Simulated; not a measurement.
Consider the substitution at a C–O bond: `FC(F)(F)OBCl` + `FC(F)(F)S` → `FC(F)(F)SC(F)(F)F` + `OBCl`.

Program: an electronic-structure code. Geometries: PBE0-D4/def2-TZVP. ΔE: electronic, gas phase. CCSD(T)/CBS adds triple-zeta CCSD(T) − MP2 to the extrapolated MP2 energy (def2 sets, frozen cores). This one scheme is used for every species. Functionals use def2-TZVPP. One conformer a species, not always the lowest.

`FC(F)(F)OBCl`:

Z-matrix (Å, degrees):
```
C
F 1 1.319
F 1 1.331 2 108.6
F 1 1.331 2 108.6 3 -117.2
O 1 1.356 2 108.5 3 121.4
B 5 1.365 1 121.4 2 179.9
Cl 6 1.734 5 116.9 1 180.0
H 6 1.187 5 122.1 1 -0.0
```

`FC(F)(F)S`:

Z-matrix (Å, degrees):
```
C
F 1 1.333
F 1 1.333 2 106.9
F 1 1.331 2 108.2 3 -116.3
S 1 1.805 2 112.7 3 124.4
H 5 1.343 1 93.2 2 -60.6
```

`FC(F)(F)SC(F)(F)F`:

Cartesian coordinates in Å:
```
F -1.397 0.727 -1.096
C -1.361 -0.234 -0.183
F -1.075 -1.371 -0.805
F -2.569 -0.344 0.364
S -0.229 0.130 1.193
C 1.342 0.245 0.282
F 1.671 -0.883 -0.332
F 2.270 0.514 1.198
F 1.349 1.215 -0.622
```

`OBCl`:

```xyz
5

O     0.713   -0.786    0.037
B    -0.345   -0.009   -0.231
Cl   -0.523    1.579    0.522
H     1.335   -0.396    0.660
H    -1.180   -0.388   -0.987
```

Problem. Is it downhill or uphill in electronic energy at CCSD(T)/CBS, and by how much? (Best estimate.)

Solution. The calculation gave: Uphill: ΔE = +0.23 eV.

Problem. What do these levels give: PBE-D4, r2SCAN-D4, ωB97X-V, B2PLYP, PBE, PBE0, HF/def2-TZVPP, CCSD/def2-TZVPP, CCSD(T)/def2-TZVPP, SCS-MP2/def2-QZVPP, HF/CBS(def2), CCSD/CBS(def2)? (Estimate.)

Solution. The program gave: PBE-D4 0.09, r2SCAN-D4 0.19, ωB97X-V 0.26, B2PLYP 0.25, PBE 0.12, PBE0 0.24, HF/def2-TZVPP 0.55, CCSD/def2-TZVPP 0.35, CCSD(T)/def2-TZVPP 0.30, SCS-MP2/def2-QZVPP 0.25, HF/CBS(def2) 0.55, CCSD/CBS(def2) 0.28 eV.

Largest T1 diagnostic among the species: 0.013.

The D4 term adds −0.04 eV with B3LYP and −0.02 eV with PBE0; it sums over pairs of atoms, weighted by their polarisabilities, and B3LYP, whose exchange is more repulsive, gets the larger term. In def2-TZVPP, CCSD(T) changes the Hartree–Fock value by −0.25 eV (the triples alone add −0.05 eV) and MP2 changes it by −0.30 eV.

B3LYP here is the variant with VWN-RPA as its local correlation; programs differ in this.

Wall times of runs on species here (5 to 9 atoms): PBE-D4/def2-TZVPP single point (4 runs), 0.9 to 4.3 s each on 2 threads, plus one NVIDIA H100 GPU for one of the runs; wB97X-V/def2-TZVPP single point (4 runs), 2.4 to 11 s each on 2 threads, plus one NVIDIA H100 GPU for one of the runs; PBE0-D4/def2-TZVP relaxation (4 runs), 8.5 to 21 s each on 2 threads, plus one NVIDIA H100 GPU for 2 of the runs; CCSD(T)/def2-QZVPP single point, 4.8 min on 2 threads. The processor was AMD EPYC 7R13 (where recorded). Some hosts and some GPUs were shared with other jobs. The program was a development build.
